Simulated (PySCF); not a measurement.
Compound: C₈H₁₆.
SMILES with atom numbers: `[CH3:1][C@@H:2]1[CH2:3][CH2:4][CH2:5][C@@H:6]([CH3:7])[CH2:8]1` (hydrogens: H9, H10, H11 on C1; H12 on C2; H13, H14 on C3; H15, H16 on C4; H17, H18 on C5; H19 on C6; H20, H21, H22 on C7; H23, H24 on C8)

The same species was optimised twice, with GFN2-xTB and with PBE0-D3(BJ)/def2-SVP (PySCF), and the same property calculations (PySCF, gas phase) were run on both structures.

| coordinate | GFN2-xTB | PBE0-D3(BJ)/def2-SVP | change |
| --- | --- | --- | --- |
| C1–C2 (Å) | 1.527 | 1.522 | -0.005 |
| C5–C6 (Å) | 1.532 | 1.533 | +0.001 |
| C6–C7 (Å) | 1.528 | 1.526 | -0.002 |
| C6–C8 (Å) | 1.532 | 1.533 | +0.001 |
| C3–C4 (Å) | 1.525 | 1.524 | -0.001 |
| C2–C8 (Å) | 1.530 | 1.530 | 0.000 |
| C2–C3 (Å) | 1.529 | 1.529 | 0.000 |
| C4–C5 (Å) | 1.526 | 1.525 | -0.001 |
| C1–C2–C8 (°) | 110.3 | 111.4 | +1.1 |
| C2–C3–C4 (°) | 111.1 | 112.2 | +1.1 |
| C1–C2–C3 (°) | 110.8 | 111.8 | +1.0 |
| C3–C4–C5 (°) | 110.5 | 111.3 | +0.8 |
| C2–C8–C6 (°) | 113.2 | 113.8 | +0.6 |
| C3–C2–C8 (°) | 109.6 | 110.1 | +0.5 |
| C4–C5–C6 (°) | 112.2 | 112.6 | +0.4 |
| C5–C6–C7 (°) | 112.1 | 112.4 | +0.3 |

Rotational constants: A = 2874, B = 1714, C = 1307 MHz (GFN2-xTB) against A = 2850, B = 1700, C = 1293 MHz (PBE0-D3(BJ)/def2-SVP). Point groups within 0.08 Å: C1 and C1.

On the GFN2-xTB structure: HOMO (eV) -8.15 [PBE0/pcSseg-1]; LUMO (eV) 1.40 [PBE0/pcSseg-1]; dipole (D) 0.09 [PBE0/pcSseg-1]; GIAO shielding of C1/C7 (mean) (ppm) 164.1 [PBE0/pcSseg-1]; GIAO shielding of C2/C6 (mean) (ppm) 156.3 [PBE0/pcSseg-1]; GIAO shielding of C3/C5 (mean) (ppm) 149.9 [PBE0/pcSseg-1]; GIAO shielding of C4 (ppm) 162.8 [PBE0/pcSseg-1]; GIAO shielding of C8 (ppm) 142.9 [PBE0/pcSseg-1].

Q: What do these properties become on the PBE0-D3(BJ)/def2-SVP structure?

A: 
```json
{"property": "HOMO (eV)", "level": "PBE0/pcSseg-1", "on GFN2-xTB": "-8.15", "on PBE0-D3(BJ)/def2-SVP": "-8.17", "change": "-0.02"}
{"property": "LUMO (eV)", "level": "PBE0/pcSseg-1", "on GFN2-xTB": "1.40", "on PBE0-D3(BJ)/def2-SVP": "1.35", "change": "-0.05"}
{"property": "dipole (D)", "level": "PBE0/pcSseg-1", "on GFN2-xTB": "0.09", "on PBE0-D3(BJ)/def2-SVP": "0.09", "change": "0.00"}
{"property": "energy, GFN2-xTB geometry as zero (kcal/mol)", "level": "PBE0/pcSseg-1", "on GFN2-xTB": "0.0", "on PBE0-D3(BJ)/def2-SVP": "-0.7", "change": "-0.7"}
{"property": "GIAO shielding of C1/C7 (mean) (ppm)", "level": "PBE0/pcSseg-1", "on GFN2-xTB": "164.1", "on PBE0-D3(BJ)/def2-SVP": "162.2", "change": "-1.9"}
{"property": "GIAO shielding of C2/C6 (mean) (ppm)", "level": "PBE0/pcSseg-1", "on GFN2-xTB": "156.3", "on PBE0-D3(BJ)/def2-SVP": "155.7", "change": "-0.6"}
{"property": "GIAO shielding of C3/C5 (mean) (ppm)", "level": "PBE0/pcSseg-1", "on GFN2-xTB": "149.9", "on PBE0-D3(BJ)/def2-SVP": "148.8", "change": "-1.1"}
{"property": "GIAO shielding of C4 (ppm)", "level": "PBE0/pcSseg-1", "on GFN2-xTB": "162.8", "on PBE0-D3(BJ)/def2-SVP": "161.6", "change": "-1.2"}
{"property": "GIAO shielding of C8 (ppm)", "level": "PBE0/pcSseg-1", "on GFN2-xTB": "142.9", "on PBE0-D3(BJ)/def2-SVP": "141.8", "change": "-1.1"}
```

The heavy atoms differ by 0.013 Å rms after alignment. Among bonds between heavy atoms C1–C2 changes most (-0.005 Å). Changes are differences of the printed values. Neither structure is proved a minimum here.

Wall-clock times with 24 atoms in the input: PBE0/pcSseg-1 NMR shielding (2 runs), 40 to 51 s each; PBE0-D3(BJ)/def2-SVP geometry optimisation, 85 s. They ran on one thread (processor not recorded). Each time covers all that its run computed.
